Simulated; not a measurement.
Results at the PBE0-D4/def2-TZVP geometry: HOMO energy (B3LYP/def2-TZVPP) -8.50 eV; HOMO–LUMO gap (B3LYP/def2-TZVPP) 4.60 eV; LUMO energy (B3LYP/def2-TZVPP) -3.90 eV.

(1) Which molecule gave them?
A. `C[O][Ti]([OH])([F])[F]`
B. `[Br][Ti]([Br])([Br])[Br]`
C. `CC(C)[NH][Ti]([Cl])([Cl])[NH]C(C)C`
D. `[Cl][Ti]([Cl])([Cl])[I]`

Results:

(1) B. The others give `CC(C)[NH][Ti]([Cl])([Cl])[NH]C(C)C`: -7.02, 4.71, -2.31; `C[O][Ti]([OH])([F])[F]`: -8.99, 6.98, -2.01; `[Cl][Ti]([Cl])([Cl])[I]`: -8.12, 4.23, -3.89.

B3LYP here is the variant with VWN-RPA as its local correlation; programs differ in this.

Wall time of a run on species here: PBE0-D4/def2-TZVP vibrational analysis, 2.3 min. It ran on 4 threads of Arm Neoverse V1. Shared host; development build.
